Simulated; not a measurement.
Program: an electronic-structure code.

The input (input.yaml):

```yaml
crystal:
  periodic: [false, false, false]
  atoms:
    - { symbol: Al, position_ang: [-0.005918, 0.011356, 0.320571] }
    - { symbol: "N", position_ang: [0.027691, -0.314503, 2.0555] }
    - { symbol: H, position_ang: [-0.759341, -0.660529, 2.571392] }
    - { symbol: H, position_ang: [0.870667, -0.471646, 2.575123] }
    - { symbol: F, position_ang: [1.408761, 0.121423, -0.516791] }
    - { symbol: F, position_ang: [-1.400962, -0.212075, -0.527073] }
    - { symbol: Cl, position_ang: [-0.326251, 2.692785, 0.621967] }
    - { symbol: H, position_ang: [-0.301148, 2.492688, 1.88331] }
basis:
  gaussian: { orbitals: def2-SVP }
hamiltonian:
  xc: hf
neb:
  order_check: false
  images: 7
  f_tol: 0.05
  max_iterations: 8
  initial_path: linear
  final_atoms:
    - { symbol: Al, position_ang: [-0.0708836, 0.58238363, 0.1193318] }
    - { symbol: "N", position_ang: [-0.04184103, 0.24814384, 2.10540248] }
    - { symbol: H, position_ang: [-0.77455086, -0.40093244, 2.35368225] }
    - { symbol: H, position_ang: [0.84210038, -0.16015491, 2.37302614] }
    - { symbol: F, position_ang: [1.41104833, -0.04504885, -0.28246871] }
    - { symbol: F, position_ang: [-1.38774833, -0.33907512, -0.29074215] }
    - { symbol: Cl, position_ang: [-0.29074562, 2.68168709, -0.0360448] }
```

Command:

```bash
$ dft run input.yaml --threads 1 --pin off --max-ram 2048MiB --backend cpu --events-out ev --progress --plain --runs-dir out
```

Task: What happens when this is run?

Result: The program refused the input.

```
Error: invalid value for `neb.final_atoms`: lists 7 atoms but crystal.atoms has 8 — the final endpoint must contain the same atoms in the same order
```

Time and hardware: the run behind this (8 atoms in its input) lasted 0.02 s of wall time on one thread of Arm Neoverse V2. The host was shared, and the program was a development build.
